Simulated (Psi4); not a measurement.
The aim was a calculation of thiooxirane (C2H4S), singlet, at a GFN2-xTB geometry with Psi4 1.11 with CCSD/3-21G.

The Psi4 input:
```
memory 2 GB

molecule mol {
0 1
  C     0.011731   -0.727088   -0.798507
  S     0.002623   -0.013849    0.853379
  C    -0.016566    0.752614   -0.774407
  H    -0.888815   -1.259810   -1.072144
  H     0.930506   -1.224936   -1.077171
  H     0.882335    1.294024   -1.036144
  H    -0.936987    1.259150   -1.031117
}

set basis 3-21g
set reference rhf
set maxiter 3

energy('ccsd')
print_variables()
```

Output, abridged:

```
     A         39      39
   -------------------------
    Total      39      39
   -------------------------

  ==> Iterations <==

                        Total Energy        Delta E     RMS |[F,P]|

   @RHF iter SAD:  -472.90011952973583   -4.72900e+02   0.00000e+00
   @RHF iter   1:  -473.12548686240257   -2.25367e-01   4.41395e-03 DIIS/ADIIS
   @RHF iter   2:  -473.14666960073583   -2.11827e-02   1.08910e-03 DIIS/ADIIS
   @RHF iter   3:  -473.14795086442035   -1.28126e-03   4.32902e-04 DIIS/ADIIS

PsiException: Could not converge SCF iterations in 3 iterations.

  Failed to converge.

Traceback (most recent call last):
  File "psi4", line 375, in <module>
  File "<string>", line 29, in <module>
  File "site-packages/psi4/driver/driver.py", line 533, in energy
  File "site-packages/psi4/driver/procrouting/proc.py", line 871, in select_ccsd
  File "site-packages/psi4/driver/procrouting/proc.py", line 3066, in run_ccenergy
  File "site-packages/psi4/driver/procrouting/proc.py", line 2047, in scf_helper
  File "site-packages/psi4/driver/procrouting/scf_proc/scf_iterator.py", line 93, in scf_compute_energy
  File "site-packages/psi4/driver/procrouting/scf_proc/scf_iterator.py", line 86, in scf_compute_energy
  File "site-packages/psi4/driver/procrouting/scf_proc/scf_iterator.py", line 609, in scf_iterate

psi4.driver.p4util.exceptions.SCFConvergenceError: Could not converge SCF iterations in 3 iterations.

Printing out the relevant lines from the Psithon --> Python processed input file:
    ""","mol")
    core.IO.set_default_namespace("mol")
    core.set_global_option("BASIS", "3-21g")
    core.set_global_option("REFERENCE", "rhf")
    core.set_global_option("MAXITER", 3)
--> energy('ccsd')
    print_variables()

!-----------------------------------------------------!
!                                                     !
!  Could not converge SCF iterations in 3 iterations. !
!                                                     !
!-----------------------------------------------------!
```

### Question
Why isn't this the intended calculation, and what should change?

### Answer
maxiter is too small. The run doesn't converge: `Could not converge SCF iterations in 3 iterations.`. Mend: leave the default.
```diff
 set reference rhf
-set maxiter 3
```
The mended run converges to -473.42152 Eh.
